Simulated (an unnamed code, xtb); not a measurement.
Stretching the Si2–H4 bond in Cl2H2Si (SMILES Cl[SiH2]Cl) (multiplicity 1 held, fragments rigid). Energies count from the point at 1.470 Å.
Geometry at that point (charge 0, multiplicity 1):
```xyz
5

Cl    -1.676     0.434    -0.004
Si    -0.011    -0.766     0.024
Cl     1.688     0.383    -0.022
H     -0.017    -1.541     1.273
H     -0.031    -1.617    -1.175
```

```tsv
level	energy at R = 4.704 Å (kcal/mol)	cost
GFN2-xTB	106.92	-
R-HF/cc-pV(D+d)Z	179.66	-
U-HF/cc-pV(D+d)Z	76.83	-
R-MP2/cc-pV(D+d)Z	119.70	-
U-MP2/cc-pV(D+d)Z	90.08	-
R-SCS-MP2/cc-pV(D+d)Z	110.84	-
U-SCS-MP2/cc-pV(D+d)Z	92.56	-
R-CCSD/cc-pV(D+d)Z	104.07	-
U-CCSD/cc-pV(D+d)Z	92.68	-
R-CCSD(T)/cc-pV(D+d)Z	84.10	-
U-CCSD(T)/cc-pV(D+d)Z	92.55	-
CASSCF(2,2)/cc-pV(D+d)Z	86.02	-
SC-NEVPT2 on CASSCF(2,2)/cc-pV(D+d)Z	88.98	×1
FIC-NEVPT4(SD) on CASSCF(2,2)/cc-pV(D+d)Z	92.28	×1
FIC-MRCISD on CASSCF(2,2)/cc-pV(D+d)Z	91.96	-
FIC-MRCISD+Q on CASSCF(2,2)/cc-pV(D+d)Z	92.82	×1
```

The rows run from 76.83 (U-HF/cc-pV(D+d)Z) to 179.66 kcal/mol (R-HF/cc-pV(D+d)Z). In cc-pV(D+d)Z the value moves R-HF 179.66, R-MP2 119.70, R-CCSD 104.07, R-CCSD(T) 84.10, a shift of -95.56 from R-HF to R-CCSD(T). At this length coupled cluster on a closed-shell reference breaks down: R-CCSD ends too high and the triples correction overshoots, leaving R-CCSD(T) too low (U-CCSD(T) gives 92.55 and FIC-MRCISD+Q 92.82), so these two restricted values show a failure of the method and not the bond's true energy.

Restricted levels (R-, RO-) in cc, def2 and unpolarised 6-31G sets keep to the state of the molecule at rest. U- levels take the lowest unrestricted solution at each point, which mixes spins at long bonds. Active spaces are followed from a long bond inwards. Levels need not reach the same state.

Cores are frozen in the correlated methods.

Doubts at one or more of the structures used: a restricted determinant that unrestricted orbitals would lower (R-HF/cc-pV(D+d)Z, R-MP2/cc-pV(D+d)Z, R-SCS-MP2/cc-pV(D+d)Z, R-CCSD/cc-pV(D+d)Z, R-CCSD(T)/cc-pV(D+d)Z); a spin-contaminated determinant (U-HF/cc-pV(D+d)Z, U-MP2/cc-pV(D+d)Z, U-SCS-MP2/cc-pV(D+d)Z, U-CCSD/cc-pV(D+d)Z, U-CCSD(T)/cc-pV(D+d)Z); other coupled-cluster roots lie near (R-CCSD/cc-pV(D+d)Z, R-CCSD(T)/cc-pV(D+d)Z).

Run with the unnamed code; xtb for the GFN methods.  The GFN methods have no spin term and hold the electronic entropy of 300 K.

Costs are rough ratios of core time to FIC-NEVPT4(SD) on CASSCF(2,2)/cc-pV(D+d)Z (about 5 s over the structures, on one shared machine); a dash marks a level with no comparable run of its own.
